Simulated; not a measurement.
Values are calculated unless marked as measured or tabulated.
The titanium ion Ti5+, 17 electrons, occupied as [Ne] 3s2 3p5.

Level of theory: scalar-relativistic Kohn-Sham, PBE, spin-polarised, spherical densities, finite nucleus; open shells are filled with parallel spins first; Fermi nuclear charge, rms radius 3.5921 fm (a radial shooting solver on a logarithmic mesh with Libxc functionals).

Energy parts (hartree):
total: -846.56222
kinetic: 853.88407
electron-nucleus: -1963.53532
Hartree: 302.75961
exchange-correlation: -39.67058

Orbitals (lengths in bohr, moments of r in powers of bohr):
| orbital | occ. | eigenvalue (hartree) | <r> |
|---|---|---|---|
| 1s up | 1 | -181.9345 | 0.06959 |
| 1s down | 1 | -181.9194 | 0.06959 |
| 2s up | 1 | -22.73316 | 0.3245 |
| 2s down | 1 | -22.72107 | 0.3245 |
| 2p up | 3 | -19.33401 | 0.2895 |
| 2p down | 3 | -19.31603 | 0.2894 |
| 3s up | 1 | -4.99964 | 0.9534 |
| 3s down | 1 | -4.93510 | 0.9556 |
| 3p up | 3 | -4.08300 | 0.9934 |
| 3p down | 2 | -4.02077 | 0.9968 |

The highest occupied level is 3p down at -109.41 eV. Spin moment in Bohr magnetons: 1. The electron density at the nucleus is 8552 e/bohr^3 (large components only). The density falls to 0.001 e/bohr^3 at r = 2.40 bohr. Summed over all electrons, <r^2> = 8.703 bohr^2, which gives a Langevin (diamagnetic) susceptibility term of -6.89 x 10^-6 cm^3/mol. For comparison, the ionisation energy in NIST's Atomic Spectra Database is 119.53 eV (semi-empirical). In exact Kohn-Sham theory the highest level is minus the ionisation energy, but local and semilocal functionals leave it too shallow, through self-interaction and a potential that decays too fast; potentials with the right tail come closer. The spin density at the nucleus is -0.0764 e/bohr^3 (1s -0.4074, 2s 0.1286, 3s 0.2024).

Timing: the run behind this took 0.12 s on one thread (processor not recorded).
